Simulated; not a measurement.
Values are calculated unless marked as measured or tabulated.
Species: the tin ion Sn7+. Configuration: [Ar] 3d10 4s1.75 4p6 4d7 4f0.25 (fractional occupations, a model configuration). Code: a radial shooting solver on a logarithmic mesh with Libxc functionals. Model: Dirac Kohn-Sham, exchange-only PBE, spin-unpolarised, spherical densities, finite nucleus; open shells fill j = l - 1/2 first; Fermi nuclear charge, rms radius 4.6519 fm.

Normalised radial functions P(r) = r R(r) (large component), r in bohr:

| r | 4p1/2 | 4p3/2 |
|---|---|---|
| 0.00229 | 0.0076 | 0.0035 |
| 0.00303 | 0.0114 | 0.0059 |
| 0.003977 | 0.0170 | 0.0099 |
| 0.005263 | 0.0259 | 0.0166 |
| 0.006908 | 0.0391 | 0.0273 |
| 0.00914 | 0.0599 | 0.0447 |
| 0.012 | 0.0901 | 0.0710 |
| 0.01587 | 0.1349 | 0.1115 |
| 0.02083 | 0.1947 | 0.1676 |
| 0.02757 | 0.2734 | 0.2439 |
| 0.03618 | 0.3596 | 0.3313 |
| 0.04788 | 0.4377 | 0.4169 |
| 0.06284 | 0.4653 | 0.4600 |
| 0.08315 | 0.3889 | 0.4078 |
| 0.1091 | 0.1684 | 0.2130 |
| 0.1444 | -0.1953 | -0.1348 |
| 0.1895 | -0.5573 | -0.5071 |
| 0.2508 | -0.7024 | -0.6958 |
| 0.3292 | -0.4226 | -0.4744 |
| 0.4321 | 0.2373 | 0.1472 |
| 0.5717 | 0.9558 | 0.8780 |
| 0.7504 | 1.2636 | 1.2393 |
| 0.9929 | 1.0410 | 1.0687 |
| 1.303 | 0.5768 | 0.6178 |
| 1.724 | 0.2019 | 0.2270 |
| 2.263 | 0.0434 | 0.0517 |
| 2.995 | 0.0045 | 0.0057 |
| 3.931 | 0.0002 | 0.0003 |
| 5.201 | 0.0000 | 0.0000 |

4p1/2: eigenvalue -200.11 eV, 2 radial nodes at r = 0.125, 0.396 bohr, <r> = 0.838 bohr, 90 % of the charge inside 1.22 bohr. 4p3/2: eigenvalue -191.95 eV, 2 radial nodes at r = 0.131, 0.409 bohr, <r> = 0.864 bohr, 90 % of the charge inside 1.26 bohr.

Run time: the run behind this took 0.18 s of wall time on one thread (processor not recorded).
